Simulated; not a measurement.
The cluster SiC4 (the lowest singlet isomer of a short search). The state is a singlet with charge 0. Geometry r2SCAN-D4/def2-SVP, basis def2-TZVP.

Cartesian coordinates in Å:
```
Si -1.120 1.790 -2.014
C -0.461 0.742 -0.835
C 0.030 -0.045 0.051
C 0.530 -0.847 0.953
C 1.020 -1.640 1.845
```

```
run  HOMO (eV)  LUMO (eV)
  A      -7.10      -4.62
  B      -6.67      -4.64
  C      -7.77      -3.99
  D      -6.70      -4.84
  E      -6.56      -4.45
```

The structure comes from a short search, and lower isomers may exist.

Problem. The runs used BLYP, LDA (SPW92), PBE, PBE0, r2SCAN. Estimate which is which.

Solution. A r2SCAN (0 % exact exchange); B PBE (0 % exact exchange); C PBE0 (25 % exact exchange); D LDA (SPW92) (0 % exact exchange); E BLYP (0 % exact exchange). Exact exchange lowers occupied and raises empty levels; among semilocal functionals meta-GGAs tend to open the gap a little, and such runs are hard to tell apart. The gap grows from 1.86 eV (LDA (SPW92)) to 3.77 eV (PBE0).

Run times: 5 timed runs behind this (inputs of 5 atoms) needed 0.4 to 0.9 s of wall time each (median 0.6 s), on 4 threads of Intel Xeon 6975P-C. For example: r2SCAN-D4/def2-TZVP single point, 0.9 s. The hosts were shared with other jobs. The program was a development build.
